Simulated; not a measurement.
La3+, configuration [Kr] 4d10 5s2 5p4 5d2 (not the ground configuration).

Method: Dirac Kohn-Sham, PBE, spin-unpolarised, spherical densities, finite nucleus; open shells fill j = l - 1/2 first; Fermi nuclear charge, rms radius 4.855 fm; computed with a radial shooting solver on a logarithmic mesh with Libxc functionals.

Energy parts (Ry):
part                       energy
total                 -16988.5734
kinetic                18179.5327
electron-nucleus      -41220.7137
Hartree                 6458.5966
exchange-correlation    -405.9890

Orbitals (lengths in bohr, moments of r in powers of bohr; <r^-3> diverges for s and p1/2; r(90%) holds 90 % of the orbital's charge):
| orbital | occ. | eigenvalue (Ry) | r(90%) | <r^-3> |
|---|---|---|---|---|
| 1s1/2 | 2 | -2847.692 | 0.0452 | - |
| 2s1/2 | 2 | -454.9213 | 0.166 | - |
| 2p1/2 | 2 | -429.1779 | 0.148 | - |
| 2p3/2 | 4 | -398.8123 | 0.156 | 6682 |
| 3s1/2 | 2 | -98.95682 | 0.419 | - |
| 3p1/2 | 2 | -88.09919 | 0.413 | - |
| 3p3/2 | 4 | -82.18056 | 0.430 | 1336 |
| 3d3/2 | 4 | -63.15727 | 0.404 | 218.0 |
| 3d5/2 | 6 | -61.89107 | 0.409 | 199.0 |
| 4s1/2 | 2 | -21.64156 | 0.939 | - |
| 4p1/2 | 2 | -17.64397 | 0.980 | - |
| 4p3/2 | 4 | -16.38316 | 1.02 | 285.7 |
| 4d3/2 | 4 | -9.82443 | 1.14 | 38.55 |
| 4d5/2 | 6 | -9.60489 | 1.16 | 34.88 |
| 5s1/2 | 2 | -4.77550 | 2.17 | - |
| 5p1/2 | 2 | -3.64606 | 2.42 | - |
| 5p3/2 | 2 | -3.44202 | 2.52 | 46.18 |
| 5d3/2 | 2 | -1.88241 | 3.38 | 4.270 |
| 5d5/2 | 0 | -1.85831 | 3.41 | 3.869 |

The highest occupied level is 5d3/2 at -25.612 eV. The electron density at the nucleus is 3.517e+05 e/bohr^3.

Run on one thread of a shared host, so times are rough (Arm Neoverse N1): 0.18 s of CPU time, 0.18 s wall, 14 iterations on 2213 mesh points.
